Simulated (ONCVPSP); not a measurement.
## Scattering properties, ONCV potential for Cm (Z = 96)

ONCVPSP 4.0.1 input, shortened (lines: element, Z, core and valence counts, functional; n l f; lmax; l rc ep ncon nbas qcut; lloc lpopt rc5 dvloc0; l nproj debl; icmod fcfact rcfact), PBE, scalar-relativistic:

```
  Cm 96.00   13    5        4      upf
    1    0    2.00
    2    0    2.00
    2    1    6.00
    3    0    2.00
    3    1    6.00
    3    2   10.00
    4    0    2.00
    4    1    6.00
    4    2   10.00
    4    3   14.00
    5    0    2.00
    5    1    6.00
    5    2   10.00
    5    3    7.00
    6    0    2.00
    6    1    6.00
    6    2    1.00
    7    0    1.50
    3
    0    2.15    0.00    4    7    5.40
    1    2.10    0.00    4    8    8.00
    2    4.00    0.00    4    9    4.00
    3    1.10    0.00    3    6   11.80
    4    5    1.00   -1.00
    0    2    1.30
    1    2    1.80
    2    1    0.40
    3    1    2.30
    2    0.70    0.75
```

The phase is arctan(r·R′/R) of the radial function R(r), unwrapped; energies in Ha, scanned from -4 to 5 Ha. A pole is an energy at which the radial function vanishes at the test radius. The pseudo phase is shifted by a multiple of π to meet the all-electron one at the reference energy, and phase errors are pseudo minus all-electron; the curves can meet again beyond the range given. Levels narrower than the energy grid can be missing from the lists of poles. Where the grid stepped over a known ghost or core level, its pole and its step of π were put in at the level’s energy.

Question: For each channel, where are the poles, and over which energies does the pseudopotential scatter like the atom?

Answer:

```tsv
channel	radius (bohr)	reference energy (Ha)	poles, all-electron	poles, pseudo	unbroken range about the reference energy with phases within 0.05 rad	phase error 1 Ha above the reference energy (rad)
s	2.18	-0.26	-1.92, 3.98	-1.92, 3.70	below 4.4	-0.004
p	2.13	-1.07	-0.31	-0.31	the whole range	-0.000
d	4.06	-0.18	-0.06, 1.29, 3.50	-2.51, -0.06, 1.36, 3.56	-2.5 to 0.3	+0.021
f	1.12	-0.36	3.50	3.56	the whole range	+0.001
```

Note: ghosts flagged at negative energy: s at -382.8 eV, p at -187.3 eV, d at -68.2 eV; no localised positive-energy state flagged. A true bound ghost makes a file unfit for plane-wave use.

Phases in the s channel:

```tsv
E (Ha)	all-electron	pseudo
-3.98	1.305	1.305
-3.74	1.281	1.281
-3.50	1.249	1.249
-3.26	1.201	1.201
-3.02	1.119	1.119
-2.78	0.936	0.936
-2.54	0.270	0.269
-2.30	-1.083	-1.083
-2.06	-1.476	-1.476
-1.82	-1.615	-1.615
-1.58	-1.694	-1.694
-1.34	-1.754	-1.754
-1.10	-1.809	-1.809
-0.86	-1.867	-1.867
-0.62	-1.936	-1.936
-0.38	-2.028	-2.028
-0.14	-2.162	-2.162
0.10	-2.380	-2.380
0.34	-2.750	-2.751
0.58	-3.292	-3.295
0.82	-3.786	-3.790
1.06	-4.093	-4.097
1.30	-4.272	-4.276
1.54	-4.385	-4.388
1.78	-4.460	-4.464
2.02	-4.515	-4.520
2.26	-4.557	-4.562
2.50	-4.590	-4.596
2.74	-4.617	-4.624
2.98	-4.640	-4.649
3.22	-4.660	-4.671
3.46	-4.678	-4.691
3.70	-4.694	-4.712
3.94	-4.710	-4.734
4.18	-4.725	-4.758
4.42	-4.739	-4.789
4.66	-4.754	-4.836
4.90	-4.769	-4.930
```

Cost: the ONCVPSP run behind this took 4.2 s of wall time on one thread (processor not recorded).
